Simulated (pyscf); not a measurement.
## H₂N–Mg–OH, singlet

Gas-phase minimum from PySCF at ωB97X-D3(BJ)/def2-SVP, one conformer. 

SMILES: [NH2][Mg][OH]
```xyz
6

N      0.7009    -1.0932    -0.3330
Mg     0.1317     0.7055    -0.2210
O     -0.4024     2.3884    -0.1106
H      0.1747    -1.8735    -0.7174
H      1.5922    -1.4671    -0.0176
H     -0.6868     3.2961    -0.0831
```

Bonds (Å): N1–Mg2 1.890, N1–H4 1.017, N1–H5 1.017, Mg2–O3 1.769, O3–H6 0.952. Bond angles (°): Mg2–N1–H4 126.7, Mg2–N1–H5 126.6, H4–N1–H5 106.8, N1–Mg2–O3 179.8, Mg2–O3–H6 178.1.

Properties at ωB97X-D3(BJ)/def2-SVP:

```
Item                                                                                                                                                                                Result
---------------------------------------------------------------------------------------------------------------------  -------------------------------------------------------------------
Harmonic wavenumbers, unscaled                                                                                         135, 150, 177, 189, 343, 537, 588, 889, 1542, 3601, 3677, 4102 cm⁻¹
Zero-point energy                                                                                                                                                            22.8 kcal/mol
Symmetry number used for the entropy below                                                                                                                                                               1
Entropy of this conformer at 298 K and 1 atm, rigid rotor and harmonic oscillator, modes under 100 cm⁻¹ raised to 100                                                      301.3 J/(mol K)
Dipole moment                                                                                                                                                                       0.14 D
```

Single-point totals, which compare only within one level (frozen core for MP2 and CC):

```json
[
 {"level": "ωB97X-D3(BJ)/def2-TZVP", "total energy (hartree)": "-332.02982"},
 {"level": "PBE/def2-TZVP", "total energy (hartree)": "-331.70328"},
 {"level": "r²SCAN/def2-TZVP", "total energy (hartree)": "-331.88302"},
 {"level": "B3LYP-D3(BJ)/def2-TZVP", "total energy (hartree)": "-332.00884"},
 {"level": "PBE0-D3(BJ)/def2-TZVP", "total energy (hartree)": "-331.72533"},
 {"level": "M06-2X/def2-TZVP", "total energy (hartree)": "-331.90165"},
 {"level": "ωB97M-D3(BJ)/def2-TZVP", "total energy (hartree)": "-332.04945"},
 {"level": "HF/def2-TZVPP", "total energy (hartree)": "-330.78637"},
 {"level": "MP2/def2-TZVPP", "total energy (hartree)": "-331.45725"},
 {"level": "CCSD/def2-TZVPP", "total energy (hartree)": "-331.47067"},
 {"level": "CCSD(T)/def2-TZVPP", "total energy (hartree)": "-331.48977"}
]
```

The molecule is C2v within small deviations, so its rotational symmetry number is 2; the entropy above was taken with 1 and is too high by R ln 2. The N–Mg–O–H chain is nearly linear, so the soft modes are bends, not torsions; they are taken as harmonic, which can shift the entropy by several J/(mol K). The CCSD(T) − MP2 part came from the unnamed code, without density fitting, on the same reference. The frozen core leaves the outer d or s,p core shells of the metals and heavy elements correlated in the MP2 and CC values, and def2-TZVPP describes them poorly, so these totals are far from the basis limit.
